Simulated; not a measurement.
The numbers below are computed, except where a source is named.
Species: Db3+. Configuration: [Hg] 5f14 6p4 6d2 7p2 (not the ground configuration). Code: a radial shooting solver on a logarithmic mesh with Libxc functionals. Model: scalar-relativistic Kohn-Sham, r2SCAN, spin-polarised, spherical densities, finite nucleus; open shells are filled with parallel spins first (spin-orbit coupling, left out, can overturn this in heavy ions); meta-GGA in the generalised Kohn-Sham scheme; Fermi nuclear charge, rms radius 5.96 fm (estimated from 0.836 A^(1/3) + 0.57 fm).

Unscreened Slater integrals over Kohn-Sham orbitals (hartree). They are taken over the spin-up orbitals. Empty in this configuration: 7s.

\begin{tabular}{lr}
integral & value \\ \hline
F0(7p,7p) & 0.28850 \\
F2(7p,7p) & 0.16172 \\
F0(7p,6d) & 0.33765 \\
F2(7p,6d) & 0.13616 \\
G1(7p,6d) & 0.066269 \\
G3(7p,6d) & 0.055023 \\
F0(7p,5f) & 0.37011 \\
F2(7p,5f) & 0.068548 \\
G2(7p,5f) & 0.017617 \\
G4(7p,5f) & 0.016085 \\
F0(7p,6p) & 0.35486 \\
F2(7p,6p) & 0.10274 \\
G0(7p,6p) & 0.018181 \\
G2(7p,6p) & 0.026025 \\
F0(7p,7s) & 0.31523 \\
G1(7p,7s) & 0.17986 \\
F0(6d,6d) & 0.47920 \\
F2(6d,6d) & 0.25879 \\
F4(6d,6d) & 0.17459 \\
F0(6d,5f) & 0.58970 \\
F2(6d,5f) & 0.18913 \\
F4(6d,5f) & 0.098121 \\
G1(6d,5f) & 0.080992 \\
G3(6d,5f) & 0.068354 \\
G5(6d,5f) & 0.053838 \\
F0(6d,6p) & 0.54452 \\
F2(6d,6p) & 0.27111 \\
G1(6d,6p) & 0.30420 \\
G3(6d,6p) & 0.19263 \\
F0(6d,7s) & 0.39937 \\
G2(6d,7s) & 0.13623 \\
F0(5f,5f) & 1.0233 \\
F2(5f,5f) & 0.51511 \\
F4(5f,5f) & 0.33975 \\
F6(5f,5f) & 0.25088 \\
F0(5f,6p) & 0.76355 \\
F2(5f,6p) & 0.32172 \\
G2(5f,6p) & 0.18037 \\
G4(5f,6p) & 0.13868 \\
F0(5f,7s) & 0.45240 \\
G3(5f,7s) & 0.025769 \\
F0(6p,6p) & 0.66128 \\
F2(6p,6p) & 0.36456 \\
F0(6p,7s) & 0.42865 \\
G1(6p,7s) & 0.050685 \\
F0(7s,7s) & 0.35844 \\
\end{tabular}

Derived for the open shells (J is the average intra-shell exchange parameter used in DFT+U). 6p: J = F2/5 = 0.07291 hartree. 6d: Racah B = F2/49 - 5 F4/441 = 0.003302 hartree, C = 35 F4/441 = 0.01386 hartree, C/B = 4.20, F4/F2 = 0.675, J = (F2 + F4)/14 = 0.03096 hartree. 7p: J = F2/5 = 0.03234 hartree.

Cost: the run behind this took 0.33 s of wall time on one thread (processor not recorded).
